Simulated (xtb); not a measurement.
Someone meant to run GFN2-xTB run with xtb on Cl4Hf, charge -1, doublet, geometry from GFN2-xTB (such geometries of metal compounds can be far from the true shape) (the multiplicity is a formal guess), atoms displaced at random by about 0.06 Å a coordinate.

Input for xtb:
```
$ xtb mol.xyz --gfn 2 --chrg -1 --uhf 1 --hess --json

# file mol.xyz
5

Hf    -0.05438368     0.01601427    -0.00338187
Cl     1.84857060    -0.63065132    -1.35473291
Cl     0.68335993     0.59703846     2.05569130
Cl    -1.02668948     1.87828536    -0.83275117
Cl    -1.37486922    -1.71535340     0.05724113
```

Output, abridged:

```
   ID    Z sym.   atoms
    1   72 Hf     1
    2   17 Cl     2-5

           -------------------------------------------------
          |                Calculation Setup                |
           -------------------------------------------------

           -------------------------------------------------
          |                 G F N 2 - x T B                 |
           -------------------------------------------------

          ...................................................
          :                      SETUP                      :
          :.................................................:
          :  # basis functions                  50          :
          :  # atomic orbitals                  45          :
          :  # shells                           15          :
          :  # electrons                        33          :
          :  max. iterations                   250          :
          :  Hamiltonian                  GFN2-xTB          :
          :  restarted?                      false          :
          :  GBSA solvation                  false          :
          :  PC potential                    false          :
          :  electronic temp.          300.0000000     K    :
          :  accuracy                    1.0000000          :
          :  -> integral cutoff          0.2500000E+02      :
          :  -> integral neglect         0.1000000E-07      :
          :  -> SCF convergence          0.1000000E-05 Eh   :
          :  -> wf. convergence          0.1000000E-03 e    :
          :  Broyden damping             0.4000000          :
          :  net charge                         -1          :
          :  unpaired electrons                  1          :
          ...................................................

 iter      E             dE          RMSdq      gap      omega  full diag
   1    -16.5350234 -0.165350E+02  0.242E+01    0.04       0.0  T
   2    -18.1872899 -0.165227E+01  0.177E+01    0.02       1.0  T
   3    -19.7981956 -0.161091E+01  0.974E+00    0.03       1.0  T
   4    -20.0029780 -0.204782E+00  0.746E+00    0.03       1.0  T
   5    -20.0689479 -0.659699E-01  0.526E+00    0.03       1.0  T
   6    -20.1769379 -0.107990E+00  0.786E-01    0.04       1.0  T
   7    -20.1634334  0.135045E-01  0.140E+00    0.04       1.0  T
   8    -20.1761420 -0.127086E-01  0.384E-01    0.05       1.0  T
   9    -20.1770067 -0.864671E-03  0.146E-01    0.05       1.0  T
[...]
         :: total energy             -20.153243189875 Eh    ::
[...]
       6    297.57    -0.42651 ( 99.92%)    -0.52813 (  0.08%)    -0.42659
   ------------------------------------------------------------------------

   temp. (K)  partition function   enthalpy   heat capacity  entropy
                                   cal/mol     cal/K/mol   cal/K/mol   J/K/mol
 298.15  VIB   289.                 2670.924     11.447     18.694
         ROT  0.833E+06              888.752      2.981     30.072
         INT  0.241E+09             3559.677     14.428     48.766
         TR   0.555E+28             1481.254      4.968     43.168
         TOT                        5040.9307    19.3960    91.9346   384.6545

       T/K    H(0)-H(T)+PV         H(T)/Eh          T*S/Eh         G(T)/Eh
   ------------------------------------------------------------------------
    298.15    0.803323E-02    0.110125E-01    0.436811E-01   -0.326686E-01
   ------------------------------------------------------------------------

         :::::::::::::::::::::::::::::::::::::::::::::::::::::
         ::                  THERMODYNAMIC                  ::
         :::::::::::::::::::::::::::::::::::::::::::::::::::::
         :: total free energy         -20.185911830249 Eh   ::
         ::.................................................::
         :: total energy              -20.153243191630 Eh   ::
         :: zero point energy           0.002979232398 Eh   ::
         :: G(RRHO) w/o ZPVE           -0.035647871018 Eh   ::
         :: G(RRHO) contrib.           -0.032668638620 Eh   ::
         :::::::::::::::::::::::::::::::::::::::::::::::::::::
imag cut-off (cm-1) :    5.00
 found            2  significant imaginary frequencies
 writing imag mode distorted coords to xtbhess.xyz
 for further optimization.

           -------------------------------------------------
          | TOTAL ENERGY              -20.153243191630 Eh   |
          | TOTAL ENTHALPY            -20.142230724822 Eh   |
          | TOTAL FREE ENERGY         -20.185911830249 Eh   |
          | GRADIENT NORM               0.043146709189 Eh/α |
          | HOMO-LUMO GAP               0.048650046634 eV   |
           -------------------------------------------------
########################################################################
[WARNING] Runtime exception occurred
-1- hessian_numhess: Hessian on incompletely optimized geometry!
########################################################################

normal termination of xtb
```

Q: Diagnose this run.

A: --hess was run on a geometry that wasn't optimised. The run ends without an error, but with the wrong result: -20.15324 Eh against -20.15809 Eh for the correct input (3.04 kcal/mol). Signs: the warning about an incompletely optimized geometry; two imaginary frequencies in place of none; gradient norm 0.043 Eh/bohr in place of 0.0001 Eh/bohr. The gap is near zero in both runs: the optimised anion is tetrahedral at this level, with the odd electron spread by Fermi smearing over two nearly degenerate orbitals (occupations 0.52 and 0.48). Mend: use --ohess.
```diff
-$ xtb mol.xyz --gfn 2 --chrg -1 --uhf 1 --hess --json
+$ xtb mol.xyz --gfn 2 --chrg -1 --uhf 1 --ohess --json
```
